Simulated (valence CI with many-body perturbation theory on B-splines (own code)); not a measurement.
Es93+: electric-dipole lines

Method: valence CI with perturbative core correlation (CI+MBPT): four valence electrons over a frozen Dirac-Fock core [He], a basis of 11 s, 11 p, 10 d, 8 f, 5 g, 2 h functions for each j, with the one-electron correlation potential Σ1 (screened to all orders), the two-electron term Σ2, the three-electron term Σ3, Breit, model QED; selected single and double excitations, second order for the rest, scaled by the run's own slope (own B-spline code, finite nucleus).

The last digits are not significant, and no measured levels were compared; by estimate large intervals hold to a few tenths of a per cent, small ones and those within an open d or f shell to about a per cent. Among the levels kept, up to 990 cm⁻¹ of a level comes from second order outside the variational space, and about a tenth of that is noise between levels of different J, which matters for small intervals.

Lines 1 to 50 of 584 in falling wavelength, among levels below 2317.4 Ry, chosen from the strongest by gf and those to the six lowest levels. Wavelengths and rates use the calculated energies. Electric multipoles are in the length gauge, E1 and E2 with the static RPA response of the core. Weak lines are less certain than strong ones. Lines between different terms over intervals too small for the method are left out, as are lines whose strength nearly cancels. Where a level lies close to another of its J and parity, the split of strength between their lines is uncertain. The highest levels of a list are the least certain.

Levels are named by their leading jj configuration (3d3/2^4 stands for four electrons in 3d with j = 3/2), which in mixed levels can hold well under half, so a name can repeat and another be missing. Letters in brackets count levels of one name in rising energy.

```csv
λ vac (Å),Upper,Lower,A (s⁻¹),S (a.u.) with core polarisation,S without
139.1,(2s^2 2p1/2 4f7/2) J=4,(2s^2 2p1/2 4d5/2) J=3,6.69e+09,8.00e-02,8.00e-02
134.9,(2s 2p1/2^2 4f7/2) J=3,(2s 2p1/2^2 4d5/2) J=2,5.37e+09,4.55e-02,4.55e-02
132.6,(2s 2p1/2^2 4f7/2) J=4,(2s 2p1/2^2 4d5/2) J=3,7.56e+09,7.84e-02,7.84e-02
132.3,(2s^2 2p1/2 4f7/2) J=3,(2s^2 2p1/2 4d5/2) J=2,9.57e+09,7.65e-02,7.65e-02
119.3,(2s^2 2p1/2 4f7/2) J=4,(2s^2 2p3/2 3d5/2) J=3,3.57e+09,2.69e-02,2.69e-02
71.76,(2s^2 2p1/2 4f5/2) J=2,(2s^2 2p1/2 4d3/2) J=1,4.85e+10,4.42e-02,4.42e-02
69.36,(2s 2p1/2^2 4f5/2) J=3,(2s 2p1/2^2 4d3/2) J=2,6.13e+10,7.06e-02,7.06e-02
69.17,(2s^2 2p1/2 4f5/2) J=3,(2s^2 2p1/2 4d3/2) J=2,5.05e+10,5.77e-02,5.77e-02
66.28,(2s 2p1/2^2 4f5/2) J=2,(2s 2p1/2^2 4d3/2) J=1,6.69e+10,4.81e-02,4.81e-02
62.26,(2s^2 2p3/2 3d5/2) J=3,(2s^2 2p1/2 4p3/2) J=2,3.62e+10,3.02e-02,3.02e-02
60.25,(2s 2p1/2^2 4d5/2) J=3,(2s 2p1/2^2 4p3/2) J=2,1.28e+11,9.69e-02,9.69e-02
59.29,(2s 2p1/2^2 4d5/2) J=2,(2s 2p1/2^2 4p3/2) J=1,1.44e+11,7.40e-02,7.40e-02
59.02,(2s 2p1/2 2p3/2 3d5/2) J=3 [c],(2s 2p1/2^2 4p3/2) J=2,4.71e+10,3.34e-02,3.34e-02
58.84,(2s^2 2p1/2 4d5/2) J=2,(2s^2 2p1/2 4p3/2) J=1,1.59e+11,8.01e-02,8.01e-02
57.97,(2s^2 2p1/2 4d5/2) J=3,(2s^2 2p1/2 4p3/2) J=2,1.47e+11,9.91e-02,9.91e-02
54.98,(2s 2p1/2 2p3/2 3p1/2) J=2 [b],(2s 2p1/2 2p3/2 3s) J=3,3.27e+10,1.34e-02,1.34e-02
49.62,(2s 2p1/2 2p3/2 3d3/2) J=3 [c],(2s^2 2p1/2 4d3/2) J=2,2.75e+10,1.16e-02,1.16e-02
32.07,(2s 2p1/2 2p3/2^2) J=2 [a],(2s^2 2p3/2^2) J=2,5.55e+09,4.51e-04,4.52e-04
28.77,(2s 2p1/2 2p3/2^2) J=3,(2s^2 2p3/2^2) J=2,2.60e+10,2.14e-03,2.14e-03
27.12,(2s 2p1/2^2 3d5/2) J=3,(2s^2 2p1/2 3d5/2) J=2,1.83e+11,1.26e-02,1.26e-02
26.96,(2p1/2^2 2p3/2 3d5/2) J=4,(2s 2p1/2 2p3/2 3d5/2) J=3 [c],1.10e+11,9.61e-03,9.61e-03
26.71,(2p1/2^2 2p3/2 3d5/2) J=4,(2s 2p1/2^2 4d5/2) J=3,8.45e+10,7.15e-03,7.15e-03
26.68,(2p1/2^2 2p3/2 3d5/2) J=1,(2p1/2^2 2p3/2 3p3/2) J=0,2.49e+11,7.01e-03,7.01e-03
26.41,(2s 2p1/2 2p3/2 3d5/2) J=2 [c],(2s^2 2p3/2 3d5/2) J=1,1.58e+11,7.18e-03,7.18e-03
26.41,(2p1/2^2 2p3/2 3d5/2) J=3,(2s 2p1/2 2p3/2 3d5/2) J=2 [d],2.67e+11,1.70e-02,1.70e-02
25.67,(2s^2 2p3/2 3d5/2) J=1,(2s^2 2p3/2 3p3/2) J=0,2.75e+11,6.89e-03,6.89e-03
25.50,(2s 2p1/2^2 2p3/2) J=2,(2s^2 2p1/2 2p3/2) J=2,3.24e+10,1.33e-03,1.33e-03
25.33,(2s 2p1/2 2p3/2 3d5/2) J=3 [b],(2s 2p1/2 2p3/2 3p3/2) J=3 [b],2.15e+11,1.21e-02,1.21e-02
25.28,(2s 2p1/2 2p3/2 3d5/2) J=1 [c],(2s 2p1/2 2p3/2 3p3/2) J=1 [d],2.44e+11,5.84e-03,5.84e-03
25.22,(2s 2p1/2 2p3/2 3d5/2) J=3 [d],(2s 2p1/2 2p3/2 3p3/2) J=2 [d],4.06e+11,2.25e-02,2.25e-02
25.15,(2s 2p1/2 2p3/2 3d5/2) J=4 [b],(2s 2p1/2 2p3/2 3p3/2) J=3 [b],4.05e+11,2.86e-02,2.86e-02
25.02,(2s 2p1/2 2p3/2 3d5/2) J=4 [a],(2s 2p1/2 2p3/2 3p3/2) J=3 [a],5.50e+11,3.83e-02,3.83e-02
25.00,(2s^2 2p3/2 3d5/2) J=3,(2s^2 2p3/2 3p3/2) J=2,3.63e+11,1.96e-02,1.96e-02
24.98,(2s 2p1/2 2p3/2 3d5/2) J=2 [b],(2s 2p1/2 2p3/2 3p3/2) J=1 [b],1.60e+11,6.15e-03,6.15e-03
24.93,(2p1/2^2 2p3/2 3d5/2) J=3,(2p1/2^2 2p3/2 3p3/2) J=2,1.37e+11,7.33e-03,7.33e-03
24.89,(2s 2p1/2 2p3/2 3d5/2) J=3 [a],(2s 2p1/2 2p3/2 3p3/2) J=2 [a],3.40e+11,1.81e-02,1.81e-02
24.87,(2s 2p1/2 2p3/2 3d5/2) J=5,(2s 2p1/2 2p3/2 3p3/2) J=4,5.27e+11,4.40e-02,4.40e-02
24.87,(2s 2p1/2^2 3d5/2) J=3,(2s 2p1/2^2 3p3/2) J=2,3.68e+11,1.96e-02,1.96e-02
24.76,(2s 2p1/2^2 2p3/2) J=2,(2s^2 2p1/2 2p3/2) J=1,3.70e+10,1.39e-03,1.39e-03
24.74,(2s 2p1/2 2p3/2 3d5/2) J=1 [c],(2s 2p1/2 2p3/2 3p3/2) J=0 [b],2.76e+11,6.19e-03,6.19e-03
24.69,(2p1/2^2 2p3/2 3d5/2) J=4,(2p1/2^2 2p3/2 3p3/2) J=3,3.82e+11,2.55e-02,2.55e-02
24.69,(2s 2p1/2 2p3/2 3d5/2) J=2 [c],(2s 2p1/2 2p3/2 3p3/2) J=1 [c],2.06e+11,7.67e-03,7.67e-03
24.66,(2s 2p1/2^2 3d5/2) J=2,(2s 2p1/2^2 3p3/2) J=1,5.35e+11,1.98e-02,1.98e-02
24.66,(2s^2 2p1/2 3d5/2) J=3,(2s^2 2p1/2 3p3/2) J=2,5.75e+11,2.98e-02,2.98e-02
24.65,(2s 2p1/2 2p3/2 3d5/2) J=2 [d],(2s 2p1/2 2p3/2 3p3/2) J=1 [d],1.60e+11,5.89e-03,5.90e-03
24.52,(2p1/2^2 2p3/2 3d5/2) J=2,(2p1/2^2 2p3/2 3p3/2) J=1,3.66e+11,1.33e-02,1.33e-02
24.51,(2s^2 2p1/2 3d5/2) J=2,(2s^2 2p1/2 3p3/2) J=1,5.63e+11,2.04e-02,2.04e-02
24.51,(2s 2p1/2 2p3/2 3d5/2) J=3 [b],(2s 2p1/2 2p3/2 3p3/2) J=2 [b],2.48e+11,1.26e-02,1.26e-02
24.48,(2s^2 2p3/2 3d5/2) J=4,(2s^2 2p3/2 3p3/2) J=3,6.14e+11,4.00e-02,4.00e-02
24.48,(2s 2p1/2 2p3/2 3d5/2) J=4 [c],(2s 2p1/2 2p3/2 3p3/2) J=3 [c],5.22e+11,3.40e-02,3.40e-02
```

Timing: the run behind this took 1.7 min of wall time on one thread of Arm Neoverse V1. The host was shared, so the time is rough.
